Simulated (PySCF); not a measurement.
Constitutional and geometric isomers with formula H4B2Si. Gas-phase values, no solvent. One relaxed conformer stands for each flexible species; it need not be the lowest. Strings in code marks are SMILES.

Method: B3LYP-D3(BJ)/def2-TZVP (PySCF). B3LYP has the VWN-RPA correlation part, as in Gaussian. Delta-SCF ions had no search for a lower state. Excitations are Tamm–Dancoff values on a coarser integration grid. The basis has no diffuse functions, so Rydberg states are missing or too high.

```json
[
 {"species": "`B1B[SiH2]1`", "vertical ionisation energy (Delta-SCF) (eV)": "9.03", "S1 oscillator strength": "0.000", "S1–T1 gap (TDA) (eV)": "?", "S1 excitation (TDA) (eV)": "4.20", "HOMO (eV)": "-6.75"},
 {"species": "`B=B[SiH3]`", "vertical ionisation energy (Delta-SCF) (eV)": "7.99", "S1 oscillator strength": "?", "S1–T1 gap (TDA) (eV)": "0.75", "S1 excitation (TDA) (eV)": "?", "HOMO (eV)": "-5.69"},
 {"species": "`[SiH](/B)=B/[H]`", "vertical ionisation energy (Delta-SCF) (eV)": "8.28", "S1 oscillator strength": "?", "S1–T1 gap (TDA) (eV)": "0.42", "S1 excitation (TDA) (eV)": "1.71", "HOMO (eV)": "-6.09"},
 {"species": "`BB=[SiH2]`", "vertical ionisation energy (Delta-SCF) (eV)": "8.30", "S1 oscillator strength": "?", "S1–T1 gap (TDA) (eV)": "0.50", "S1 excitation (TDA) (eV)": "2.10", "HOMO (eV)": "-6.15"}
]
```

Fill in the missing entries.


- `B1B[SiH2]1`, S1–T1 gap (TDA) (eV): 1.53
- `B=B[SiH3]`, S1 oscillator strength: 0.004
- `B=B[SiH3]`, S1 excitation (TDA) (eV): 3.55
- `[SiH](/B)=B/[H]`, S1 oscillator strength: 0.000
- `BB=[SiH2]`, S1 oscillator strength: 0.000
